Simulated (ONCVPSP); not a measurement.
# How hard is this U ONCV potential?

```
Element                 : uranium
Generator               : ONCVPSP 4.0.1
Type                    : optimised norm-conserving Vanderbilt (ONCV)
Functional              : PBE
Relativity              : fully relativistic
Frozen core             : [Xe] 4f14 5d10
Valence charge          : 14
Reference configuration : 5f3 6s2 6p6 6d1 (charge +2)
Partial waves           : 6s: rc 2.00 bohr, ncon 3, nbas 6, qcut 5.3 1/bohr, 3 projectors, debl 3.1 Ha; 6p: rc 2.15 bohr, ncon 4, nbas 7, qcut 3.2 1/bohr, 2 projectors, debl 1.9 Ha; 6d: rc 2.80 bohr, ncon 3, nbas 8, qcut 3.5 1/bohr, 1 projector; 5f: rc 1.80 bohr, ncon 3, nbas 7, qcut 7.9 1/bohr, 2 projectors, debl 2 Ha
Local potential         : polynomial inside 1.65 bohr (lpopt 5, dvloc0 3 Ha)
Core correction         : none
```

Open shells are filled in proportion to 2j + 1.

Problem. For each optimised wave give the share of its norm inside rc, the residual kinetic energy above qcut (Ha) and the cutoffs (Ha) for errors of 10, 1, 0.1 and 0.01 mHa per electron.

Solution.

```tsv
wave	norm inside rc	residual KE	10 mHa	1 mHa	0.1 mHa	0.01 mHa
6s	0.872	3.6e-05	8.7	11.1	13.4	26.7
s projector 2	0.072	1.0e-04	8.8	11.5	14.5	30.7
s projector 3	0.077	3.4e-04	11.5	13.4	15.1	35.1
6p j=3/2	0.710	8.5e-03	4.1	26.0	32.4	43.8
p projector 2 j=3/2	0.072	6.9e-03	4.1	13.3	30.2	36.6
6p j=1/2	0.836	2.7e-03	4.2	13.3	30.2	36.5
p projector 2 j=1/2	0.080	3.9e-03	4.4	10.7	34.0	41.8
6d j=5/2	0.559	2.5e-05	3.4	4.6	5.5	7.7
6d j=3/2	0.602	6.8e-05	3.6	4.8	5.9	12.9
5f j=7/2	0.744	1.3e-04	24.1	27.9	32.9	94.8
f projector 2 j=7/2	0.080	3.2e-04	24.4	29.1	42.3	86.9
5f j=5/2	0.764	1.4e-04	24.3	28.1	35.8	96.8
f projector 2 j=5/2	0.081	3.6e-04	24.6	29.2	43.5	88.1
```

The occupied waves need 28 Ha and 36 Ha for 1 and 0.1 mHa.

Time and hardware: the ONCVPSP run behind this needed 6.2 s of wall time on one thread (processor not recorded).
